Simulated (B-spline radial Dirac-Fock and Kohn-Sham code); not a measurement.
# X-ray form factors of thorium in several charge states

Level of theory: Dirac-Fock densities; a B-spline atomic structure program.

Configurations: Th [Rn] 6d2 7s2; Th⁺ [Rn] 6d1 7s2; Th²⁺ [Rn] 5f1 6d1; Th⁸⁺ [Xe] 4f14 5d10 6s2 6p2; Th⁹⁺ [Xe] 4f14 5d10 6s2 6p1; Th¹²⁺ [Xe] 4f14 5d10. The first column is f₀ of Th, the others are differences from it.

```
s (Å⁻¹)      Th   Δ Th⁺  Δ Th²⁺  Δ Th⁸⁺  Δ Th⁹⁺  Δ Th¹²⁺
      0  90.000  -1.000  -2.000  -8.000  -9.000  -12.000
   0.05  88.077  -0.665  -1.209  -6.641  -7.580  -10.436
    0.1  83.843  -0.209   0.000  -4.030  -4.802   -7.258
   0.15  79.269  -0.028  +0.471  -1.944  -2.488   -4.373
    0.2  74.910  +0.029  +0.392  -0.681  -0.991   -2.245
   0.25  70.799  +0.050  +0.192  -0.003  -0.118   -0.788
    0.3  66.960  +0.045  +0.050  +0.294  +0.311   +0.104
   0.35  63.413  +0.022  -0.018  +0.352  +0.433   +0.535
    0.4  60.148  -0.001  -0.040  +0.279  +0.374   +0.631
   0.45  57.128  -0.015  -0.044  +0.159  +0.234   +0.525
    0.5  54.315  -0.020  -0.041  +0.044  +0.086   +0.330
    0.6  49.206  -0.012  -0.036  -0.088  -0.104   -0.041
    0.7  44.713  +0.001  -0.027  -0.098  -0.133   -0.209
    0.8  40.794  +0.007  -0.012  -0.054  -0.079   -0.194
    0.9  37.390  +0.007  +0.002  -0.007  -0.015   -0.099
      1  34.413  +0.003  +0.013  +0.022  +0.027   -0.004
    1.1  31.769   0.000  +0.017  +0.031  +0.041   +0.056
    1.2  29.386  -0.002  +0.016  +0.026  +0.037   +0.076
    1.4  25.243  -0.003  +0.007  +0.005  +0.008   +0.044
    1.6  21.845  -0.001  -0.001  -0.009  -0.012   -0.006
```

Values without a named source are computed, but for edge energies of neutral atoms, which are taken from tables.
